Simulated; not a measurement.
The numbers below are computed, except where a source is named.
The mean radii <r> (bohr) of the occupied orbitals of an atom or ion are listed with their occupations. Code: a radial shooting solver on a logarithmic mesh with Libxc functionals. Model: scalar-relativistic Kohn-Sham, BLYP, spin-polarised, spherical densities, finite nucleus; Fermi nuclear charge, rms radius of each element as measured or else 0.836 A^(1/3) + 0.57 fm.

orbital  occ.      <r>
1s          2  0.01457
2s          2  0.06121
2p          6  0.05639
3s          2   0.1579
3p          6   0.1611
3d         10   0.1463
4s          2   0.3440
4p          6   0.3687
4d         10   0.3843
4f         14   0.3877
5s          2   0.7316
5p          6   0.8254
5d         10   0.9957
6s          2    1.668
6p          6    2.066

Name the element and its charge. Open shells, if any, are filled with parallel spins first.

Answer. Z = 88, radium, charge +2: Ra2+ in [Rn]. The 1s radius gives Z: for a bare nucleus <r> = (2 gamma + 1)/(2Z) with gamma = sqrt(1 - (Z/c)^2), 0.01439 bohr for Z = 88, and screening makes it slightly larger (0.01457 here). The occupations add up to 86, and the charge is Z minus that.

The run behind this needed 0.4 s of wall time on one thread of Arm Neoverse N1. The host was shared with other jobs.
